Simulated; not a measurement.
Values are calculated unless marked as measured or tabulated.
All-electron atom: Md III in [Rn] 5f13.

Code: a radial shooting solver on a logarithmic mesh with Libxc functionals. Model: Dirac Kohn-Sham, PBEsol, spin-unpolarised, spherical densities, point nucleus; open shells are shared between the two j in proportion to 2j + 1.

Energy parts (Ry):
| part | energy |
|---|---|
| total | -71697.8718 |
| kinetic | 93733.8145 |
| electron-nucleus | -190570.8901 |
| Hartree | 26267.2894 |
| exchange-correlation | -1128.0856 |

Orbitals (lengths in bohr, moments of r in powers of bohr):
| orbital | occ. | eigenvalue (Ry) | <r^2> | <1/r> |
|---|---|---|---|---|
| 1s1/2 | 2 | -10746.35 | 0.0001978 | 148.1 |
| 2s1/2 | 2 | -2082.656 | 0.002869 | 38.26 |
| 2p1/2 | 2 | -2012.764 | 0.001933 | 38.05 |
| 2p3/2 | 4 | -1559.497 | 0.003089 | 25.41 |
| 3s1/2 | 2 | -541.3544 | 0.01868 | 13.70 |
| 3p1/2 | 2 | -509.8589 | 0.01662 | 13.57 |
| 3p3/2 | 4 | -402.8669 | 0.02265 | 10.20 |
| 3d3/2 | 4 | -355.4353 | 0.01679 | 10.11 |
| 3d5/2 | 6 | -335.0845 | 0.01836 | 9.508 |
| 4s1/2 | 2 | -145.7020 | 0.08506 | 5.868 |
| 4p1/2 | 2 | -131.1910 | 0.08393 | 5.742 |
| 4p3/2 | 4 | -102.0083 | 0.1095 | 4.591 |
| 4d3/2 | 4 | -79.71696 | 0.1063 | 4.420 |
| 4d5/2 | 6 | -74.57907 | 0.1140 | 4.208 |
| 4f5/2 | 6 | -45.19176 | 0.1025 | 3.973 |
| 4f7/2 | 8 | -43.75587 | 0.1061 | 3.893 |
| 5s1/2 | 2 | -34.36131 | 0.3457 | 2.668 |
| 5p1/2 | 2 | -28.36137 | 0.3682 | 2.549 |
| 5p3/2 | 4 | -20.72301 | 0.4815 | 2.105 |
| 5d3/2 | 4 | -12.10493 | 0.5799 | 1.886 |
| 5d5/2 | 6 | -10.98341 | 0.6266 | 1.799 |
| 6s1/2 | 2 | -5.63616 | 1.692 | 1.100 |
| 6p1/2 | 2 | -3.85990 | 2.119 | 0.9728 |
| 6p3/2 | 4 | -2.70543 | 3.084 | 0.7790 |
| 5f5/2 | 5.57143 | -1.56714 | 1.385 | 1.269 |
| 5f7/2 | 7.42857 | -1.40900 | 1.508 | 1.225 |
| 7s1/2 | 0 | -1.16226 | 11.24 | 0.3967 |
| 6d3/2 | 0 | -0.98750 | 7.524 | 0.4975 |
| 6d5/2 | 0 | -0.92660 | 8.403 | 0.4677 |
| 7p1/2 | 0 | -0.83277 | 16.18 | 0.3287 |
| 7p3/2 | 0 | -0.70068 | 21.62 | 0.2835 |

The highest occupied level is 5f7/2 at -19.170 eV. Summed over all electrons, <r^2> = 52.02 bohr^2, which gives a Langevin (diamagnetic) susceptibility term of -41.2 x 10^-6 cm^3/mol. The density falls to 0.001 e/bohr^3 at r = 3.49 bohr.

Time and hardware: the calculation behind this took 0.28 s of wall time on one thread (processor not recorded).
